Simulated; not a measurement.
All-electron atom: Fr in [Rn] 7s1 (the NIST ground configuration).

Calculated with a radial shooting solver on a logarithmic mesh with Libxc functionals: Dirac Kohn-Sham, PBEsol, spin-unpolarised, spherical densities, point nucleus.

Energy parts (hartree):
total: -24322.5254
kinetic: 29020.1321
electron-nucleus: -62136.9248
Hartree: 9220.9919
exchange-correlation: -426.7245

Orbitals (lengths in bohr, moments of r in powers of bohr):
orbital	occ.	eigenvalue (hartree)	<r>
1s1/2	2	-3718.225	0.01479
2s1/2	2	-679.5059	0.06146
2p1/2	2	-653.9149	0.05011
2p3/2	4	-547.0218	0.05967
3s1/2	2	-167.5662	0.1598
3p1/2	2	-155.9828	0.1506
3p3/2	4	-131.7288	0.1679
3d3/2	4	-113.0534	0.1453
3d5/2	6	-108.0003	0.1505
4s1/2	2	-40.51444	0.3500
4p1/2	2	-35.39688	0.3496
4p3/2	4	-29.25762	0.3851
4d3/2	4	-21.01213	0.3851
4d5/2	6	-19.87038	0.3961
4f5/2	6	-9.08747	0.3945
4f7/2	8	-8.80746	0.4002
5s1/2	2	-8.11234	0.7503
5p1/2	2	-6.23376	0.7891
5p3/2	4	-4.91511	0.8721
5d3/2	4	-2.21236	1.017
5d5/2	6	-2.02964	1.050
6s1/2	2	-1.04105	1.765
6p1/2	2	-0.57375	2.054
6p3/2	4	-0.40547	2.352
7s1/2	1	-0.07989	5.489
7p1/2	0	-0.02714	7.739
7p3/2	0	-0.01947	8.782

The highest occupied level is 7s1/2 at -2.174 eV. The density falls to 0.001 e/bohr^3 at r = 4.91 bohr. Summed over all electrons, <r^2> = 100.6 bohr^2, which gives a Langevin (diamagnetic) susceptibility term of -79.7 x 10^-6 cm^3/mol. For comparison, the ionisation energy in NIST's Atomic Spectra Database is 4.073 eV (measured). In exact Kohn-Sham theory the highest level is minus the ionisation energy, but local and semilocal functionals leave it too shallow, through self-interaction and a potential that decays too fast; potentials with the right tail come closer.

Beside tabulated values, note that spin-unpolarised runs miss the spin-polarisation part of the exchange energy of open shells.

Cost: the calculation behind this took 0.21 s (wall time) on one thread (processor not recorded).
